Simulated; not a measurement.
Species: Rb V. Configuration: [Ar] 3d10 4s2 4p3.

Method: scalar-relativistic Kohn-Sham, PBE, spin-polarised, spherical densities, point nucleus; open shells are filled with parallel spins first (spin-orbit coupling, left out, can overturn this in heavy ions); computed with a radial shooting solver on a logarithmic mesh with Libxc functionals.

Energy parts (hartree):
total: -2976.69380
kinetic: 3048.84288
electron-nucleus: -7111.58859
Hartree: 1185.25578
exchange-correlation: -99.20387

Orbitals (lengths in bohr, moments of r in powers of bohr; <r^-3> diverges for s and p1/2):
orbital,occ.,eigenvalue (hartree),<r^-3>,<r>
1s up,1,-554.4659,-,0.04029
1s down,1,-554.4534,-,0.04029
2s up,1,-75.75069,-,0.1778
2s down,1,-75.74369,-,0.1778
2p up,3,-67.37854,1644,0.1551
2p down,3,-67.36661,1644,0.1551
3s up,1,-12.87741,-,0.5101
3s down,1,-12.86128,-,0.5099
3p up,3,-10.19024,249.8,0.5182
3p down,3,-10.17195,249.9,0.5176
3d up,5,-5.74522,31.03,0.5236
3d down,5,-5.72354,31.16,0.5215
4s up,1,-2.94294,-,1.360
4s down,1,-2.79587,-,1.359
4p up,3,-2.28212,32.40,1.511
4p down,0,-2.13480,32.43,1.523

The highest occupied level is 4p up at -62.100 eV. For comparison, the ionisation energy in NIST's Atomic Spectra Database is 68.4 eV (theoretical). In exact Kohn-Sham theory the highest level is minus the ionisation energy, but local and semilocal functionals leave it too shallow, through self-interaction and a potential that decays too fast; potentials with the right tail come closer.

The run behind this took 0.22 s of wall time on one thread (processor not recorded).
